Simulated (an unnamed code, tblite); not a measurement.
Cost and result up the ladder for Ge₂₃H₃₀, a nanocrystal cut from hexagonal germanium (53 atoms). Total charge 0; singlet. Geometry: PBE-D4/def2-SVP.

Cartesian coordinates in Å:
```
Ge 2.946 1.559 4.299
Ge 0.876 0.261 4.051
Ge 2.053 3.603 0.974
Ge 3.760 2.250 2.096
Ge -0.018 2.288 0.734
Ge 0.272 0.046 1.687
Ge -3.539 0.086 0.347
Ge -1.801 -1.261 1.431
Ge -5.609 -1.217 0.107
Ge -5.305 -3.470 1.001
Ge 4.191 0.266 0.724
Ge 2.113 -1.039 0.485
Ge -1.390 -3.275 0.094
Ge -3.459 -4.576 -0.155
Ge 2.858 4.292 -1.234
Ge -0.639 2.077 -1.628
Ge -2.717 0.774 -1.856
Ge 3.285 2.296 -2.586
Ge 5.003 0.943 -1.485
Ge 1.210 0.984 -2.810
Ge 1.501 -1.264 -1.878
Ge -2.320 -1.250 -3.174
Ge -0.567 -2.583 -2.106
H 2.681 2.815 5.181
H 4.029 0.697 5.013
H -0.287 0.958 4.815
H 1.058 -1.159 4.665
H 1.745 4.865 1.841
H 5.074 3.081 2.236
H -1.170 3.008 1.503
H -3.810 1.350 1.221
H -2.310 -1.693 2.844
H -6.783 -0.495 0.831
H -5.976 -1.320 -1.402
H -4.963 -3.369 2.515
H -6.616 -4.297 0.861
H 5.262 -0.624 1.429
H 2.333 -2.460 1.094
H -0.306 -4.138 0.811
H -3.256 -6.019 0.395
H -3.811 -4.692 -1.667
H 4.166 5.125 -1.085
H 1.793 5.189 -1.930
H -0.854 3.503 -2.227
H -3.801 1.649 -2.561
H 3.777 2.718 -4.006
H 6.317 1.766 -1.338
H 5.318 -0.317 -2.344
H 0.838 0.859 -4.321
H 2.660 -1.983 -2.637
H -3.633 -2.084 -3.257
H -1.901 -0.872 -4.625
H -0.278 -3.850 -2.972
```

The unnamed code on 11 threads of AMD EPYC 7R13 on a shared host and a whole NVIDIA H100 80GB HBM3; xTB runs through tblite. Times are rough, summed over both states, and most runs start from the orbitals of an earlier one. PBE0-D4/def2-SVP serves as the yardstick here, not as an exact answer. The other state is a doublet.

The xTB rows come from tblite. Single mean-field runs in def2-SVP are fitted with def2-universal-jkfit. HOMO above LUMO, or a gap near zero within one spin, warns that the state may not be the lowest or that an electron is smeared out.

Raw xTB energies of ions are shifted by several eV.

```json
{"level": "GFN1-xTB", "functions": "267", "vertical IE (eV)": "12.81", "difference from PBE0-D4/def2-SVP (eV)": "5.08", "remarks": "–"}
{"level": "BHLYP-D4/def2-SVP (with forces)", "functions": "886", "vertical IE (eV)": "8.01", "difference from PBE0-D4/def2-SVP (eV)": "0.29", "remarks": "–"}
{"level": "PBE-D4/def2-SVP", "functions": "886", "vertical IE (eV)": "7.26", "difference from PBE0-D4/def2-SVP (eV)": "-0.47", "remarks": "gap within one spin near zero (+1 doublet)"}
{"level": "PBE0-D4/def2-SVP (with forces)", "functions": "886", "vertical IE (eV)": "7.73", "difference from PBE0-D4/def2-SVP (eV)": "0.00", "remarks": "–"}
{"level": "GFN2-xTB", "functions": "237", "vertical IE (eV)": "11.16", "difference from PBE0-D4/def2-SVP (eV)": "3.43", "remarks": "–"}
```

(1) Estimate how long each takes.

## Answers

(1) PBE-D4/def2-SVP 16 s; PBE0-D4/def2-SVP (with forces) 44 s; BHLYP-D4/def2-SVP (with forces) 57 s. On shared hardware such times vary by a factor of up to 3.

Wall-clock times with 53 atoms in the input: PBE-D4/def2-SVP single point in the unnamed code (2 runs), 4.6 to 11 s each on one NVIDIA H100 GPU, with 11 threads; PBE0-D4/def2-SVP single point in the unnamed code (2 runs), 15 to 29 s each on one NVIDIA H100 GPU, with 11 threads; BHLYP-D4/def2-SVP single point in the unnamed code (2 runs), 15 to 43 s each on one NVIDIA H100 GPU, with 11 threads. They ran on 11 threads of AMD EPYC 7R13, plus one NVIDIA H100 GPU. The machines were shared with other jobs. The unnamed code was a development build.
